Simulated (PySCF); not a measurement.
Compound: C3H10B (charge -1).
Structure used (PBE0-D3(BJ)/def2-SVP), in Å, numbered top down from 1:
```xyz
14
C3H10B angstrom
B     -0.0923    1.4936   -0.8116
C     -0.0567    0.1271    0.1073
C      1.1739   -0.7257   -0.1845
C     -1.3212   -0.7089   -0.0622
H      0.9428    2.1764   -0.6247
H     -0.1530    1.1788   -2.0273
H     -1.0956    2.1898   -0.5266
H     -0.0023    0.4266    1.1763
H      2.1008   -0.1506   -0.0209
H      1.1800   -1.0372   -1.2456
H      1.2351   -1.6511    0.4288
H     -1.3338   -1.6342    0.5541
H     -2.2198   -0.1219    0.1922
H     -1.4360   -1.0189   -1.1175
```

The closed-shell ground state was solved at several levels (PySCF, density fitting, gas phase, non-relativistic). No diffuse functions stand in pcJ-1, pcSseg-1 and pcSseg-2, which bears on an anion's orbital energies.

| level | basis functions | HOMO (eV) | LUMO (eV) | gap (eV) |
| --- | --- | --- | --- | --- |
| mPW1PW91/pcSseg-2 | 284 | -2.12 | 4.43 | 6.55 |
| PBE0/def2-SVPD | 160 | -2.07 | 4.44 | 6.51 |
| PBE0/pcSseg-1 | 118 | -1.97 | 5.72 | 7.69 |

Q: Estimate the row for B3LYP/pcJ-1, a basis of 208 functions; the other rows only guide the guess.

A: HOMO -1.82 eV, LUMO 5.45 eV, gap 7.27 eV.

Q: Over all these levels, which gives the widest orbital gap and which the narrowest?

A: PBE0/pcSseg-1 has the widest, 7.69 eV, and PBE0/def2-SVPD the narrowest, 6.51 eV. The two share the functional. From the narrowest to the widest the HOMO moves by +0.10 eV and the LUMO by +1.28 eV.

Wall time of the runs with 14 atoms in the input: PBE0/pcSseg-1 NMR shielding, 7.9 s; B3LYP/pcJ-1 indirect spin-spin coupling, 18 s; mPW1PW91/pcSseg-2 NMR shielding, 23 s; TDDFT PBE0/def2-SVPD, 82 s. They ran on one thread (processor not recorded). This isn't a like-for-like benchmark.
